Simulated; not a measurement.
Predict a relaxed structure of BeMe(OMe) (C2H6BeO), charge 0, singlet, at r2SCAN-D4/def2-TZVP.


```xyz
10

Be    0.042   -0.276   -0.492
C     0.162   -1.098   -1.961
H     0.911   -0.652   -2.623
H    -0.785   -1.098   -2.511
H     0.447   -2.146   -1.824
O    -0.058    0.400    0.717
C    -0.159    1.075    1.920
H     0.378    2.029    1.877
H     0.267    0.481    2.736
H    -1.207    1.285    2.162
```
Point group C3 (tolerance 0.1 Å). This is one stationary point.

Cost: the r2SCAN-D4/def2-TZVP relaxation behind this (10 atoms in its input) took 7.5 s (wall time) on 4 threads of Arm Neoverse V1. The host was shared, so the time is rough. The program was a development build.
